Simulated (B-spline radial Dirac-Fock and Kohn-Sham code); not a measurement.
Binding energies of U⁵⁴⁺

System: uranium as U⁵⁴⁺, [Kr] 4d2; nuclear rms radius 5.8571 fm (A = 238).

Input file task.json (cfg lists n, l and occupation; rrms is the nuclear radius in fm):

```json
{"items": [{
  "Z": 92,
  "q": 54,
  "cfg": [[1, 0, 2], [2, 0, 2], [2, 1, 6], [3, 0, 2], [3, 1, 6], [3, 2, 10], [4, 0, 2], [4, 1, 6], [4, 2, 2]],
  "A": 238,
  "rrms": 5.8571,
  "do": ["binding"]
}]}
```

Launch: `python xray_run.py task.json out`

Model: Dirac-Fock (average of configuration) total-energy differences with a finite nucleus, the Breit interaction including its frequency dependence, and self-energy and vacuum-polarisation corrections. Program: a radial atomic solver. No correlation. Energies are counted from the vacuum level.

All terms are in eV, carry their sign (relaxation lowers the binding energy) and add up to the binding energy; ⟨r⟩ is the mean radius of the orbital in the initial state.

| subshell | −ε (Koopmans) | relaxation | Gaunt | retardation | self-energy | vacuum polarisation | binding energy | ⟨r⟩ (bohr) |
| --- | --- | --- | --- | --- | --- | --- | --- | --- |
| K (1s) | 119372.8 | -67.04 | -535.26 | 52.29 | -341.29 | 85.14 | 118566.6 | 0.014 |
| L1 (2s) | 24857.0 | -26.85 | -66.59 | 5.32 | -55.86 | 13.42 | 24726.5 | 0.056 |
| L2 (2p1/2) | 24051.5 | -32.24 | -110.03 | 10.41 | -4.89 | 1.56 | 23916.3 | 0.046 |
| L3 (2p3/2) | 20214.9 | -26.65 | -70.33 | 16.48 | -5.13 | -0.40 | 20128.9 | 0.056 |
| M1 (3s) | 8433.1 | -6.62 | -14.62 | 1.27 | -13.50 | 3.23 | 8402.8 | 0.145 |
| M2 (3p1/2) | 8076.0 | -7.62 | -23.50 | 1.95 | -1.54 | 0.42 | 8045.7 | 0.136 |
| M3 (3p3/2) | 7154.7 | -6.06 | -14.92 | 3.63 | -1.44 | -0.13 | 7135.8 | 0.153 |
| M4 (3d3/2) | 6602.7 | -8.14 | -10.85 | 1.06 | 0.83 | -0.14 | 6585.4 | 0.132 |
| M5 (3d5/2) | 6415.9 | -7.50 | -7.87 | 1.17 | 0.36 | -0.13 | 6401.9 | 0.138 |
| N1 (4s) | 3932.9 | -0.95 | -4.85 | 0.51 | -4.39 | 1.05 | 3924.2 | 0.293 |
| N2 (4p1/2) | 3763.1 | -1.09 | -7.53 | 0.70 | -0.49 | 0.14 | 3754.8 | 0.289 |
| N3 (4p3/2) | 3461.1 | -0.86 | -4.83 | 1.30 | -0.47 | -0.04 | 3456.2 | 0.314 |
| N4,5 (4d) | 3192.1 | -0.95 | -2.75 | 0.49 | 0.16 | -0.05 | 3189.0 | 0.308 |

For the deepest level, K (1s), the Breit terms make up -0.407 % of the binding energy, QED -0.216 % and orbital relaxation -0.057 %.

Spin-orbit splittings: 2p 3787.5 eV, 3p 909.9 eV, 3d 183.5 eV, 4p 298.7 eV.

Going to the tabulated ground configuration of the next ion removes an electron from N4,5 (4d), computed at 3189.0 eV. NIST lists 3228 ± 5 eV as the ionisation energy of this species (theoretical), +39.03 eV from the computed value. Where a p, d or f shell is open in either ion the computed value averages over both j values and all terms, while the table refers to the lowest levels; that difference holds spin-orbit splitting (largest in heavy or highly charged ions), term energies where several electrons share open shells, and correlation, and it can reach 10 % or more.
